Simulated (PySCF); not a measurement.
C2H10AsIn, singlet, geometry from GFN2-xTB (such geometries of metal compounds can be far from the true shape) (all electrons, no relativity), with bond 13-11 at 1.4 times its length; CASSCF(2,4)/STO-3G (PySCF).

The PySCF input:
```python
from pyscf import gto, scf, mcscf
import numpy

mol = gto.Mole()
mol.atom = '''
    In    0.40015813    0.88944395    0.30354111
    H     1.90495611    0.18679902   -0.29622520
    C    -0.01363156    0.57425054    2.46428814
    H    -1.00336832    0.95714290    2.71344173
    H     0.72246894    1.07535776    3.09261573
    H     0.01726121   -0.49450840    2.68189880
    C    -0.72888063    2.13077661   -1.15377191
    H    -0.17308733    3.02426862   -1.43752141
    H    -1.68269250    2.43548914   -0.72289359
    H    -0.91874608    1.54243200   -2.05285822
    As   -0.41626858   -1.84456320   -0.71125823
    H     0.27170292   -1.88780349   -2.03232494
    H    -1.51734373   -3.56555160   -1.23397490
    H     0.64844378   -2.70766751   -0.12659568
'''
mol.basis = 'sto-3g'
mol.verbose = 4
mol.build()

mf = scf.RHF(mol)
mf.kernel()
mc = mcscf.CASSCF(mf, 4, 2)
mc.fix_spin_(ss=0.0)
mc.kernel()
occ = numpy.linalg.eigvalsh(mc.fcisolver.make_rdm1(mc.ci, mc.ncas, mc.nelecas))[::-1]
ss = mc.fcisolver.spin_square(mc.ci, mc.ncas, mc.nelecas)[0]
print('natural occupations', occ.round(4), ' <S^2>', round(ss, 4))
```

The log (banner, timings and long lists left out):

```
PySCF version 2.14.0

[INPUT] verbose = 4
[INPUT] num. atoms = 14
[INPUT] num. electrons = 104
[INPUT] charge = 0
[INPUT] spin (= nelec alpha-beta = 2S) = 0
[INPUT] symmetry False subgroup None
[INPUT] Mole.unit = angstrom
[INPUT] Symbol           X                Y                Z      unit          X                Y                Z       unit  Magmom
[...]
nuclear repulsion = 665.058778169631
number of shells = 35
number of NR pGTOs = 195
number of NR cGTOs = 65
basis = sto-3g
ecp = {}

******** <class 'pyscf.scf.hf.RHF'> ********
method = RHF
initial guess = minao
damping factor = 0
level_shift factor = 0
DIIS = <class 'pyscf.scf.diis.CDIIS'>
diis_start_cycle = 1
diis_space = 8
diis_damp = 0
SCF conv_tol = 1e-09
SCF conv_tol_grad = None
SCF max_cycles = 50
direct_scf = True
direct_scf_tol = 1e-13
Set gradient conv threshold to 3.16228e-05
Initial guess from minao.
init E= -7953.59549359475
[...]
cycle= 1 E= -7972.40244534962  delta_E= -18.8  |g|= 0.696  |ddm|= 4.01
[...]
cycle= 2 E= -7972.66206603186  delta_E= -0.26  |g|= 0.16  |ddm|= 1.69
[...]
cycle= 3 E= -7972.67919919778  delta_E= -0.0171  |g|= 0.0341  |ddm|= 0.402
[...]
cycle= 4 E= -7972.68010878674  delta_E= -0.00091  |g|= 0.00664  |ddm|= 0.0944
[...]
cycle= 5 E= -7972.68015395167  delta_E= -4.52e-05  |g|= 0.00147  |ddm|= 0.0243
[...]
cycle= 6 E= -7972.68015659046  delta_E= -2.64e-06  |g|= 0.000493  |ddm|= 0.00535
[...]
cycle= 7 E= -7972.68015687586  delta_E= -2.85e-07  |g|= 8.73e-05  |ddm|= 0.00201
[...]
cycle= 8 E= -7972.68015688481  delta_E= -8.94e-09  |g|= 1.62e-05  |ddm|= 0.000351
[...]
cycle= 9 E= -7972.68015688515  delta_E= -3.49e-10  |g|= 3.82e-06  |ddm|= 5.84e-05
[...]
Extra cycle  E= -7972.68015688515  delta_E=    0  |g|= 1.8e-06  |ddm|= 9.5e-06
converged SCF energy = -7972.68015688515

******** <class 'pyscf.mcscf.mc1step.CASSCF'> ********
CAS (1e+1e, 4o), ncore = 51, nvir = 10
max_cycle_macro = 50
max_cycle_micro = 4
conv_tol = 1e-07
conv_tol_grad = None
orbital rotation max_stepsize = 0.02
orbital rotation threshold for CI restart = 0.01
augmented hessian ah_max_cycle = 30
augmented hessian ah_conv_tol = 1e-12
augmented hessian ah_linear dependence = 1e-14
augmented hessian ah_level shift = 1e-08
augmented hessian ah_start_tol = 2.5
augmented hessian ah_start_cycle = 3
augmented hessian ah_grad_trust_region = 3
kf_trust_region = 3
kf_interval = 4
ci_response_space = 4
ci_grad_trust_region = 3
with_dep4 0
natorb = False
canonicalization = True
sorting_mo_energy = False
[...]
max. cycles = 50
conv_tol = 1e-08
davidson only = True
linear dependence = 1e-12
level shift = 0.001
max iter space = 12
nroots = 1
pspace_size = 400
spin = None
CASCI E = -7972.68058275265  S^2 = 0.0000000
Set conv_tol_grad to 0.000316228
macro iter   1 ( 21 JK    4 micro), CASSCF E = -7972.68369889180  dE = -3.11613915e-03  S^2 = 0.0000000
               |grad[o]|=0.00179  |grad[c]|=0.0183  |ddm|=0.0172  |maxRot[o]|=0.244
macro iter   2 ( 21 JK    4 micro), CASSCF E = -7972.70333985635  dE = -1.96409645e-02  S^2 = 0.0000000
               |grad[o]|=0.0133  |grad[c]|=0.0292  |ddm|=0.0722  |maxRot[o]|= 0.31
macro iter   3 ( 21 JK    4 micro), CASSCF E = -7972.71813672950  dE = -1.47968731e-02  S^2 = 0.0000000
               |grad[o]|=0.0394  |grad[c]|=0.0137  |ddm|=0.107  |maxRot[o]|=0.172
macro iter   4 ( 21 JK    4 micro), CASSCF E = -7972.72890090218  dE = -1.07641727e-02  S^2 = 0.0000000
               |grad[o]|=0.0331  |grad[c]|=0.0102  |ddm|=0.0326  |maxRot[o]|=0.175
macro iter   5 ( 20 JK    4 micro), CASSCF E = -7972.73039544185  dE = -1.49453967e-03  S^2 = 0.0000000
               |grad[o]|=0.0127  |grad[c]|=0.00313  |ddm|=0.00503  |maxRot[o]|=0.142
macro iter   6 ( 21 JK    4 micro), CASSCF E = -7972.73048249018  dE = -8.70483336e-05  S^2 = 0.0000000
               |grad[o]|=0.00321  |grad[c]|=0.000456  |ddm|=0.000398  |maxRot[o]|=0.281
macro iter   7 ( 21 JK    4 micro), CASSCF E = -7972.73050749322  dE = -2.50030353e-05  S^2 = 0.0000000
               |grad[o]|=0.00134  |grad[c]|=0.000414  |ddm|=0.000255  |maxRot[o]|=0.313
macro iter   8 ( 21 JK    4 micro), CASSCF E = -7972.73052337769  dE = -1.58844732e-05  S^2 = 0.0000000
               |grad[o]|=0.000895  |grad[c]|=0.00012  |ddm|=0.000423  |maxRot[o]|=0.313
macro iter   9 (  6 JK    2 micro), CASSCF E = -7972.73052399428  dE = -6.16591933e-07  S^2 = 0.0000000
               |grad[o]|=0.000219  |grad[c]|=2.04e-05  |ddm|=0.000101  |maxRot[o]|=0.0584
macro iter  10 (  1 JK    1 micro), CASSCF E = -7972.73052399428  dE = -1.81898940e-12  S^2 = 0.0000000
               |grad[o]|=9.78e-06  |grad[c]|=1.47e-06  |ddm|=1.54e-06  |maxRot[o]|=    0
1-step CASSCF converged in  10 macro (174 JK  35 micro) steps
CASSCF canonicalization
Density matrix diagonal elements [1.83496820e+00 1.51039395e-01 1.39567252e-02 3.56768180e-05]
CASSCF energy = -7972.73052399428
CASCI E = -7972.73052399428  E(CI) = -1.20457487895237  S^2 = 0.0000000
natural occupations [1.835e+00 1.649e-01 1.000e-04 0.000e+00]  <S^2> 0.0
```
